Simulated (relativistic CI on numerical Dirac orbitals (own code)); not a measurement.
**Line list: Electric-dipole lines, Bh⁵¹⁺**

Computed by Dirac-Coulomb-Breit CI, orbitals from a KLI potential per configuration, a model potential for QED, unscaled Slater integrals (own radial code, finite nucleus).

CI space (outside the closed core [Ar] 3d10): 4s2.4p6.4d10.4f10, 4s2.4p6.4d9.4f11, 4s2.4p6.4d8.4f12, 4s2.4p6.4d10.4f9.5s, 4s2.4p5.4d10.4f11, 4s2.4p6.4d10.4f8.5s2, 4s2.4p4.4d10.4f12, 4s.4p6.4d10.4f11, 4s2.4p5.4d9.4f12, 4p6.4d10.4f12, 4s.4p6.4d9.4f12. Levels of other configurations are missing.

| λ vac (nm) | Lower | Upper | A (s⁻¹) | E lower (Ry) | E upper (Ry) |
| --- | --- | --- | --- | --- | --- |
| 2.5656 | 4s2.4p6.4d10.4f10 3G_5 [2] | 4s2.4p6.4d9.4f11 3F°_4 [187] | 2.21e+12 | 0.5585 | 36.0767 |
| 2.5658 | 4s2.4p6.4d10.4f10 3G_5 [2] | 4s2.4p6.4d9.4f11 3H°_5 [186] | 1.43e+12 | 0.5585 | 36.0738 |
| 2.5661 | 4s2.4p6.4d10.4f10 3G_5 [2] | 4s2.4p6.4d9.4f11 3H°_6 [185] | 2.17e+11 | 0.5585 | 36.0696 |
| 2.5703 | 4s2.4p6.4d10.4f10 3G_5 [2] | 4s2.4p6.4d9.4f11 5D°_4 [182] | 1.17e+12 | 0.5585 | 36.0127 |
| 2.5754 | 4s2.4p6.4d10.4f10 3G_5 [2] | 4s2.4p6.4d9.4f11 3G°_5 [176] | 3.95e+11 | 0.5585 | 35.9422 |
| 2.5849 | 4s2.4p6.4d10.4f10 3G_5 [2] | 4s2.4p6.4d9.4f11 3G°_5 [167] | 6.64e+11 | 0.5585 | 35.8125 |
| 2.5851 | 4s2.4p6.4d10.4f10 3G_5 [2] | 4s2.4p6.4d9.4f11 3G°_5 [166] | 7.46e+11 | 0.5585 | 35.8092 |
| 2.5885 | 4s2.4p6.4d10.4f10 3D_2 [3] | 4s2.4p6.4d9.4f11 3P°_1 [170] | 4.50e+12 | 0.6376 | 35.8427 |
| 2.5955 | 4s2.4p6.4d10.4f10 3H_6 [4] | 4s2.4p6.4d9.4f11 3H°_6 [185] | 3.70e+12 | 0.9602 | 36.0696 |
| 2.6042 | 4s2.4p6.4d10.4f10 3D_2 [3] | 4s2.4p6.4d9.4f11 3D°_2 [160] | 1.44e+12 | 0.6376 | 35.6304 |
| 2.6053 | 4s2.4p6.4d10.4f10 3F_4 [5] | 4s2.4p6.4d9.4f11 3H°_5 [186] | 2.20e+11 | 1.0961 | 36.0738 |
| 2.6102 | 4s2.4p6.4d10.4f10 3F_4 [6] | 4s2.4p6.4d9.4f11 3F°_4 [187] | 1.17e+12 | 1.1645 | 36.0767 |
| 2.6150 | 4s2.4p6.4d10.4f10 3F_4 [6] | 4s2.4p6.4d9.4f11 5D°_4 [182] | 3.24e+11 | 1.1645 | 36.0127 |
| 2.6151 | 4s2.4p6.4d10.4f10 3F_4 [5] | 4s2.4p6.4d9.4f11 3G°_5 [176] | 1.06e+12 | 1.0961 | 35.9422 |
| 2.6156 | 4s2.4p6.4d10.4f10 5I_8 [1] | 4s2.4p6.4d9.4f11 5I°_8 [133] | 3.98e+12 | 0.0000 | 34.8391 |
| 2.6397 | 4s2.4p6.4d10.4f10 1D_2 [7] | 4s2.4p6.4d9.4f11 3D°_3 [190] | 1.01e+12 | 1.6239 | 36.1452 |
| 2.6446 | 4s2.4p6.4d10.4f10 3F_4 [5] | 4s2.4p6.4d9.4f11 3F°_4 [158] | 1.73e+12 | 1.0961 | 35.5536 |
| 2.6499 | 4s2.4p6.4d10.4f10 3F_4 [6] | 4s2.4p6.4d9.4f11 3F°_4 [158] | 3.29e+11 | 1.1645 | 35.5536 |
| 2.6540 | 4s2.4p6.4d10.4f10 3D_2 [3] | 4s2.4p6.4d9.4f11 3F°_3 [136] | 2.40e+12 | 0.6376 | 34.9735 |
| 2.6776 | 4s2.4p6.4d10.4f10 3G_5 [2] | 4s2.4p6.4d9.4f11 3G°_5 [131] | 3.59e+11 | 0.5585 | 34.5911 |
| 2.6945 | 4s2.4p6.4d10.4f10 5I_8 [9] | 4s2.4p6.4d9.4f11 5I°_8 [198] | 2.55e+11 | 2.4025 | 36.2216 |
| 2.7138 | 4s2.4p6.4d10.4f10 5I_7 [8] | 4s2.4p6.4d9.4f11 5K°_8 [162] | 3.00e+11 | 2.0988 | 35.6777 |
| 2.7148 | 4s2.4p6.4d10.4f10 3G_5 [2] | 4s2.4p6.4d9.4f11 3H°_6 [124] | 9.11e+11 | 0.5585 | 34.1249 |
| 2.7262 | 4s2.4p6.4d10.4f10 3F_4 [6] | 4s2.4p6.4d9.4f11 3G°_5 [131] | 7.12e+11 | 1.1645 | 34.5911 |
| 2.7265 | 4s2.4p6.4d10.4f10 3G_4 [12] | 4s2.4p6.4d9.4f11 3H°_5 [186] | 4.07e+11 | 2.6508 | 36.0738 |
| 2.7273 | 4s2.4p6.4d10.4f10 5I_8 [1] | 4s2.4p6.4d9.4f11 5K°_9 [114] | 4.78e+11 | 0.0000 | 33.4134 |
| 2.7310 | 4s2.4p6.4d10.4f10 3H_6 [4] | 4s2.4p6.4d9.4f11 3I°_7 [128] | 6.44e+11 | 0.9602 | 34.3276 |
| 2.7374 | 4s2.4p6.4d10.4f10 3F_4 [5] | 4s2.4p6.4d9.4f11 3G°_5 [130] | 5.39e+11 | 1.0961 | 34.3861 |
| 2.7517 | 4s2.4p6.4d10.4f10 3G_5 [2] | 4s2.4p6.4d9.4f11 3H°_6 [119] | 3.28e+11 | 0.5585 | 33.6748 |
| 2.7903 | 4s2.4p6.4d10.4f10 3H_6 [4] | 4s2.4p6.4d9.4f11 3I°_7 [117] | 1.51e+11 | 0.9602 | 33.6182 |

Terms are leading LS components. Brackets give the number of a level in order of energy, since labels repeat. The list gives strong lines, with weight on those to low levels, without lines whose two gauges differ by over a factor of 2.5, among the lowest 200 of 2989 levels, so that lines to higher ones, which can be the strongest, are missing. Levels whose partners in the same complex of configurations lie outside the list can be far off, and so can their lines. Rates are taken at the computed energies, electric ones in the length gauge.

At this charge energies of transitions that change n are usually good to better than 1 %, and those within a shell (Δn = 0) to a few per cent.

LS names give the leading component of a level, which can be under half, so a name can repeat, a term be missing and a line seem to break the LS rules.

Cost: the run behind this took 1.2 s on one thread (processor not recorded).
